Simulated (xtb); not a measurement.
GeI$_{3}$, charge +1, singlet, at a GFN2-xTB geometry (a state made from the parent by changing its charge); GFN-FF (xtb).

The xtb input:
```
$ xtb mol.xyz --gfnff --chrg 1 --json

# file mol.xyz
4

I      2.30364663    -0.96409997     0.05148080
Ge     0.00000000     0.00000000     0.00000000
I     -1.98717143    -1.51324802    -0.01252948
I     -0.31647520     2.47734799    -0.03895132
```

### Question
What does xtb print? Leave out banner, timings and long lists.

### Answer

```
   ID    Z sym.   atoms
    1   53 I      1, 3, 4
    2   32 Ge     2

           -------------------------------------------------
          |                Calculation Setup                |
           -------------------------------------------------

          ==================== Thresholds ====================
          CN  :   150.00000
          rep :   500.00000
          disp:  2500.00000
          HB1 :   250.00000
          HB2 :   450.00000

          Pauling EN used:
          Z :32  EN :  2.01
          Z :53  EN :  2.66
          electric field strengths (au): 0.000

           -------------------------------------------------
          |           Force Field Initialization            |
           -------------------------------------------------

          distances ...
          ----------------------------------------
          generating topology and atomic info file ...
          pair mat ...
          computing topology distances matrix with Floyd-Warshall algo ...
          making topology EEQ charges ...
          #fragments for EEQ constrain: 1
          ----------------------------------------
          generating topology and atomic info file ...
          pair mat ...
          computing topology distances matrix with Floyd-Warshall algo ...
          making topology EEQ charges ...
          #fragments for EEQ constrain: 1
          rings ...
          # BATM   0
          # H in HB   0

  atom   neighbors  erfCN metchar sp-hybrid imet pi  qest     coordinates
    1  I       1    0.99   0.00         0    0    0   0.255    4.353261   -1.821885    0.097285
    2  Ge      3    2.77   0.01         2    0    0   0.235    0.000000    0.000000    0.000000
    3  I       1    0.99   0.00         0    0    0   0.255   -3.755210   -2.859624   -0.023677
    4  I       1    0.99   0.00         0    0    0   0.255   -0.598051    4.681509   -0.073607

          #atoms :   4
          #bonds :   3
          #angl  :   3
          #tors  :   0
          #nmol  :   1
          #optfrag :   1
           -------------------------------------------------
          |                   G F N - F F                   |
          |          A general generic force-field          |
          |                  Version 1.0.3                  |
           -------------------------------------------------
          Number of HB bonds (bound hydrogen)     0
          Number of HB bonds (unbound hydrogen)   0
          Number of XB bonds                      0

         :::::::::::::::::::::::::::::::::::::::::::::::::::::
         ::                     SUMMARY                     ::
         :::::::::::::::::::::::::::::::::::::::::::::::::::::
         :: total energy               1.255925347752 Eh    ::
         :: gradient norm              0.008543138132 Eh/a0 ::
         ::.................................................::
         :: bond energy               -0.125494971240 Eh    ::
         :: angle energy               0.000000000000 Eh    ::
         :: torsion energy             0.000000000000 Eh    ::
         :: repulsion energy           0.029273239594 Eh    ::
         :: electrostat energy         1.355957631259 Eh    ::
         :: dispersion energy         -0.003810551860 Eh    ::
         :: HB energy                  0.000000000000 Eh    ::
         :: XB energy                  0.000000000000 Eh    ::
         :: bonded atm energy          0.000000000000 Eh    ::
         :: external energy            0.000000000000 Eh    ::
         :: add. restraining           0.000000000000 Eh    ::
         :: total charge               1.000000000000 e     ::
         :::::::::::::::::::::::::::::::::::::::::::::::::::::

           -------------------------------------------------
          |                Property Printout                |
           -------------------------------------------------

molecular dipole:
                 x           y           z       tot (Debye)
 q only:       -0.000      -0.000      -0.000       0.000

           -------------------------------------------------
          | TOTAL ENERGY                1.255925347752 Eh   |
          | GRADIENT NORM               0.008543138132 Eh/α |
           -------------------------------------------------
########################################################################
[WARNING] Runtime exception occurred
-1- gfnff_setup: Could not read topology file.
########################################################################

normal termination of xtb
```
